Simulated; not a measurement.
Input:

Input:
```yaml
crystal:
  periodic: [false, false, false]
  atoms:
    - {symbol: C, position_ang: [2.14659869, 0.21519083, 0.97926990]}
    - {symbol: C, position_ang: [0.90239964, 0.61882214, 0.19424405]}
    - {symbol: C, position_ang: [-0.05203140, -0.55684944, -0.04045634]}
    - {symbol: C, position_ang: [-1.25650228, -0.16885430, -0.85553161]}
    - {symbol: C, position_ang: [-2.49992596, -0.21937369, -0.46588767]}
    - {symbol: H, position_ang: [2.80994526, 1.06720388, 1.13780977]}
    - {symbol: H, position_ang: [1.87941645, -0.18602130, 1.95970553]}
    - {symbol: H, position_ang: [2.71319721, -0.55507597, 0.45045458]}
    - {symbol: H, position_ang: [0.36542525, 1.40924018, 0.72566272]}
    - {symbol: H, position_ang: [1.19589469, 1.04278263, -0.77127991]}
    - {symbol: H, position_ang: [-0.37761605, -0.96927244, 0.91670360]}
    - {symbol: H, position_ang: [0.48851609, -1.35324076, -0.56466928]}
    - {symbol: H, position_ang: [-1.04046280, 0.20599099, -1.86300438]}
    - {symbol: H, position_ang: [-3.47754820, 0.00477947, -0.86121263]}
basis:
  gaussian:
    orbitals: def2-TZVPD
hamiltonian:
  xc: {name: B2GP-PLYP}
magnetization: {spin_polarized: true, initial_magnetization: 1}
correlation: {electrons: outside_noble_gas}
```

Question: What final total energy does it print?

Answer: -195.67773 Eh (B2GP-PLYP/def2-TZVPD). The basis has 266 functions.

It need not be the lowest isomer of its formula.
